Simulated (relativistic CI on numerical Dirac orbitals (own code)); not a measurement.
# Lr⁴⁺: q coefficients and field-shift factors

Computed by Dirac-Coulomb-Breit CI, orbitals from a KLI potential per configuration, valence Slater integrals scaled by 0.85, P86 correlation energy added to each configuration, derivatives by finite differences, QED left out (own radial code, finite nucleus).

CI space (outside the closed core [Xe] 4f14 5d10 6s2): 5f13 6p6, 5f12 6p6 6d, 5f14 6p5, 5f12 6p6 7s, 5f13 6p5 6d, 5f12 6p6 7p, 5f13 6p5 6f, 5f13 6p5 7s. Levels of other configurations are missing.

With x = (α/α₀)² − 1 an excitation energy changes as ω = ω₀ + qx; K = 2q/ω₀ is the relative enhancement. Terms are leading LS components, so labels can repeat. The field-shift factor is F = δν/δ⟨r²⟩ for the transition from the lowest level.

Lowest level 5f13 6p6 2F°_7/2.

| Level | ω₀ (cm⁻¹) | q (cm⁻¹) | K | F (GHz/fm²) |
| --- | --- | --- | --- | --- |
| 5f13 6p6 2F°_5/2 | 20633.8 | 16090 | 1.56 | 9.7 |
| 5f14 6p5 2P°_3/2 | 119923.1 | 98320 | 1.64 | -48.4 |
| 5f12 6p6 6d 4F_9/2 | 124793.0 | -95260 | -1.53 | 130 |
| 5f12 6p6 6d 2K_15/2 | 130117.0 | -94590 | -1.45 | 126 |
| 5f12 6p6 6d 4G_11/2 | 130936.0 | -94690 | -1.45 | 130 |
| 5f12 6p6 6d 4F_7/2 | 131072.5 | -94760 | -1.45 | 130 |
| 5f12 6p6 6d 2F_5/2 | 133167.4 | -95860 | -1.44 | 130 |
| 5f12 6p6 6d 4H_13/2 | 134737.5 | -94650 | -1.4 | 132 |
| 5f12 6p6 6d 2H_9/2 | 135271.3 | -94720 | -1.4 | 128 |
| 5f12 6p6 6d 2I_11/2 | 136140.2 | -94440 | -1.39 | 130 |
| 5f12 6p6 6d 4K_17/2 | 138143.4 | -88300 | -1.28 | 140 |
| 5f12 6p6 6d 4F_7/2 | 141342.3 | -87970 | -1.24 | 141 |
| 5f12 6p6 6d 2D_3/2 | 141857.8 | -93560 | -1.32 | 135 |

At this charge configurations can still be misplaced by up to about 7 % of their energy. Levels and lines within the n = 5 or 6 shells can be off by up to 10 % or somewhat more, and those that change n by about 2 %, since core polarisation is missing. Levels that differ in their count of f electrons can be misplaced by several ten thousand cm⁻¹, since the correlation energy of f electrons is missing or only estimated; rates across such gaps can be off by orders of magnitude.
